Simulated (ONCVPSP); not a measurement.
# Cutoff test, Al, ONCV

aluminium (Al), optimised norm-conserving Vanderbilt (ONCV), made with ONCVPSP 4.0.1 (LDA (Perdew-Wang 92), scalar-relativistic). Core [Ne], reference 3s2 3p1. Waves: 3s: rc 2.00 bohr, ncon 4, nbas 7, qcut 3.3 1/bohr, 2 projectors, debl 2.5 Ha; 3p: rc 2.35 bohr, ncon 4, nbas 7, qcut 3 1/bohr, 1 projector. Local part: polynomial inside 1.70 bohr (lpopt 5, dvloc0 -1 Ha). Core correction: none.

**Question.** For each optimised wave give the share of its norm inside rc, the residual kinetic energy above qcut (Ha) and the cutoffs (Ha) for errors of 10, 1, 0.1 and 0.01 mHa per electron.

**Answer.**

| wave | norm inside rc | residual KE | 10 mHa | 1 mHa | 0.1 mHa | 0.01 mHa |
| --- | --- | --- | --- | --- | --- | --- |
| 3s | 0.332 | 1.2e-03 | 3.3 | 5.7 | 22.5 | 29.3 |
| s projector 2 | 0.130 | 3.7e-02 | 6.6 | 14.7 | 30.2 | 35.7 |
| 3p | 0.255 | 7.2e-05 | 1.3 | 2.1 | 3.1 | 19.1 |

The occupied waves need 5.7 Ha and 22 Ha for 1 and 0.1 mHa. The cutoffs count occupied waves only; projector 2 of the s channel, the hardest unoccupied one, needs 15 Ha at the loose tolerance. Note: no bound ghost flagged; GHOST(+) flagged for s at 122.3 eV.

Time and hardware: the ONCVPSP run behind this took 1.5 s of wall time on one thread (processor not recorded).
